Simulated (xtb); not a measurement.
C5H9O, charge +1, quintet, geometry from GFN2-xTB of the parent state (a higher spin typed on purpose: for a closed-shell molecule this is an excited state); GFN0-xTB (xtb).

The xtb input:
```
$ xtb mol.xyz --gfn 0 --chrg 1 --uhf 4 --json

# file mol.xyz
15

O      1.98331428    -0.63990152    -0.02728142
C      0.78245456    -0.23407416    -0.00464625
C      0.31689025     1.12909171     0.26854165
C     -1.16730756     1.11833699    -0.12427967
C     -1.58915877    -0.33179118     0.12646995
C     -0.34204424    -1.13686668    -0.25687164
H      2.68935033     0.01943392     0.12315407
H      0.41019061     1.29208358     1.35221572
H      0.91336981     1.90936287    -0.20995171
H     -1.75480918     1.82761363     0.45161533
H     -1.27179405     1.36978737    -1.17969754
H     -1.82052009    -0.48585570     1.18041121
H     -2.46133190    -0.61574005    -0.45514328
H     -0.34313553    -1.35910584    -1.33335732
H     -0.23283981    -2.10654762     0.23372077
```

The log (banner, timings and long lists left out):

```
   ID    Z sym.   atoms
    1    8 O      1
    2    6 C      2-6
    3    1 H      7-15

           -------------------------------------------------
          |                Calculation Setup                |
           -------------------------------------------------

           -------------------------------------------------
          |                 G F N 0 - x T B                 |
           -------------------------------------------------

          ...................................................
          :                      SETUP                      :
          :.................................................:
          :  # basis functions                  42          :
          :  # atomic orbitals                  42          :
          :  # shells                           30          :
          :  # electrons                        34          :
          :  electronic temp.          300.0000000     K    :
          :  accuracy                    1.0000000          :
          :  -> integral cutoff          0.2500000E+02      :
          :  -> integral neglect         0.1000000E-07      :
          ...................................................

         :::::::::::::::::::::::::::::::::::::::::::::::::::::
         ::                     SUMMARY                     ::
         :::::::::::::::::::::::::::::::::::::::::::::::::::::
         :: total energy             -16.672001891061 Eh    ::
         :: gradient norm              0.119513743722 Eh/a0 ::
         :: HOMO-LUMO gap              0.638746597051 eV    ::
         ::.................................................::
         :: H0 energy                -18.241160602030 Eh    ::
         :: repulsion energy           0.261317053302 Eh    ::
         :: electrostat energy         1.321129704608 Eh    ::
         :: -> Gsolv                   0.000000000000 Eh    ::
         ::    -> Gsasa                0.000000000000 Eh    ::
         ::    -> Gshift               0.000000000000 Eh    ::
         :: dispersion energy         -0.003669029894 Eh    ::
         :: short-range corr.         -0.009619017046 Eh    ::
         :: add. restraining           0.000000000000 Eh    ::
         :: total charge               1.000000000000 e     ::
         :::::::::::::::::::::::::::::::::::::::::::::::::::::

           -------------------------------------------------
          |                Property Printout                |
[...]
     9   1 H        0.924     0.183     1.187     1.704
    10   1 H        0.925     0.185     1.176     1.696
    11   1 H        0.925     0.183     1.191     1.707
    12   1 H        0.925     0.186     1.170     1.691
    13   1 H        0.925     0.189     1.157     1.682
    14   1 H        0.923     0.184     1.182     1.700
    15   1 H        0.924     0.200     1.100     1.640

 Mol. C6AA /au·bohr⁶  :       1558.539250
 Mol. C8AA /au·bohr⁸  :      36257.062866
 Mol. α(0) /au        :         58.667983

Wiberg/Mayer (AO) data.
largest (>0.10) Wiberg bond orders for each atom

 ---------------------------------------------------------------------------
     #   Z sym  total        # sym  WBO       # sym  WBO       # sym  WBO
 ---------------------------------------------------------------------------
     1   8 O    2.426 --     2 C    1.135     7 H    0.890     3 C    0.168
     2   6 C    3.296 --     1 O    1.135     6 C    1.007     3 C    0.884
     3   6 C    3.911 --     4 C    0.951     9 H    0.936     8 H    0.891
                             2 C    0.884     1 O    0.168
     4   6 C    3.986 --     5 C    1.011    11 H    0.970    10 H    0.963
                             3 C    0.951
     5   6 C    3.989 --     4 C    1.011     6 C    0.992    13 H    0.975
                            12 H    0.970
     6   6 C    3.975 --     2 C    1.007     5 C    0.992    15 H    0.934
                            14 H    0.890
     7   1 H    1.146 --     1 O    0.890
     8   1 H    1.011 --     3 C    0.891
     9   1 H    1.067 --     3 C    0.936
    10   1 H    1.005 --     4 C    0.963
    11   1 H    1.007 --     4 C    0.970
    12   1 H    0.984 --     5 C    0.970
    13   1 H    0.986 --     5 C    0.975
    14   1 H    0.992 --     6 C    0.890
    15   1 H    0.991 --     6 C    0.934
 ---------------------------------------------------------------------------

Topologies differ in total number of bonds
Writing topology from bond orders to xtbtopo.mol

 dipole moment from electron density (au)
     X       Y       Z
   1.2679  -1.2025  -0.0896  total (Debye):    4.447

           -------------------------------------------------
          | TOTAL ENERGY              -16.672001891061 Eh   |
          | GRADIENT NORM               0.119513743722 Eh/α |
          | HOMO-LUMO GAP               0.638746597051 eV   |
           -------------------------------------------------

normal termination of xtb
```
